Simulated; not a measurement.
Two structures of C3H9Al, singlet, reached by relaxing down either side of one saddle point (PBE0-D4/def2-TZVP). Energies are electronic, without zero-point energy. Computed with an electronic-structure code (basis: def2-TZVPP and def2-QZVPP); correlated methods freeze the cores. Extrapolation: Hartree–Fock as exp(−7.88 √X), correlation as X^−2.97. First:

```
atom    x (Å)    y (Å)    z (Å)
 Al1  -0.0127  -0.8578   1.5567
  H2  -1.6040  -0.8595   1.4146
  H3   0.7981  -1.9918   0.7827
  H4   0.6161  -0.1797   2.8554
  C5   0.8451   1.0175   0.2275
  C6  -0.2940   0.7458  -0.4297
  C7  -0.4188  -0.1935  -1.5754
  H8   1.7817   0.5455  -0.0544
  H9   0.8832   1.7755   1.0001
 H10  -1.1971   1.2779  -0.1406
 H11   0.5129  -0.7254  -1.7679
 H12  -1.2123  -0.9232  -1.3966
 H13  -0.6983   0.3685  -2.4724
```

Second:

Al1  (1.090, -0.827, 1.487)
H2  (-1.473, 0.654, 0.482)
H3  (2.593, -1.190, 1.866)
H4  (-0.091, -1.725, 2.066)
C5  (0.685, 0.740, 0.381)
C6  (-0.691, 0.733, -0.282)
C7  (-0.848, -0.409, -1.271)
H8  (1.471, 0.858, -0.376)
H9  (0.793, 1.620, 1.033)
H10  (-0.873, 1.683, -0.800)
H11  (-0.748, -1.381, -0.773)
H12  (-1.825, -0.397, -1.759)
H13  (-0.084, -0.359, -2.053)
(Å)

(1) Which bonds change from the first to the second?

(2) Give the saddle point's structure and its height above each. (To be estimated.)

T1 diagnostic: at most 0.015.

Answers

(1) C₃H₆ (C=CC) + AlH₃ → C₃H₉Al ([CH3][CH2][CH2][AlH2]); bonds formed: Al1–C5, H2–C6; bonds broken: Al1–H2.

(2) By the calculation: 0.545 eV above the first and 1.261 eV above the second (CCSD(T) at an estimated basis limit (MP2 extrapolated from triple and quadruple zeta, plus CCSD(T) − MP2 in triple zeta)).
```json
{"atom": "Al1", "x (Å)": "0.3144", "y (Å)": "-0.7086", "z (Å)": "1.5487"}
{"atom": "H2", "x (Å)": "-1.1354", "y (Å)": "-0.7152", "z (Å)": "0.7391"}
{"atom": "H3", "x (Å)": "1.1363", "y (Å)": "-1.9901", "z (Å)": "1.1035"}
{"atom": "H4", "x (Å)": "0.1051", "y (Å)": "-0.1136", "z (Å)": "3.0028"}
{"atom": "C5", "x (Å)": "0.8744", "y (Å)": "0.8749", "z (Å)": "0.2493"}
{"atom": "C6", "x (Å)": "-0.3973", "y (Å)": "0.5445", "z (Å)": "-0.2303"}
{"atom": "C7", "x (Å)": "-0.5761", "y (Å)": "-0.2040", "z (Å)": "-1.5128"}
{"atom": "H8", "x (Å)": "1.7431", "y (Å)": "0.5308", "z (Å)": "-0.3014"}
{"atom": "H9", "x (Å)": "0.9971", "y (Å)": "1.7528", "z (Å)": "0.8720"}
{"atom": "H10", "x (Å)": "-1.2320", "y (Å)": "1.1653", "z (Å)": "0.0805"}
{"atom": "H11", "x (Å)": "0.1788", "y (Å)": "-0.9849", "z (Å)": "-1.6200"}
{"atom": "H12", "x (Å)": "-1.5645", "y (Å)": "-0.6551", "z (Å)": "-1.5928"}
{"atom": "H13", "x (Å)": "-0.4439", "y (Å)": "0.5031", "z (Å)": "-2.3386"}
```

Labels in which every atom is bracketed show which atoms are joined, not bond orders.

For scale, one of the runs: CCSD(T)/def2-TZVPP, 261 basis functions, launched by `dft run in.yaml --threads 4 --pin off --events-out ev --progress --plain --max-ram 9574MiB`. Hardware: 4 CPU threads of an Arm Neoverse V1, shared host. Wall time 2.1 min; peak host memory 6.1 GiB.
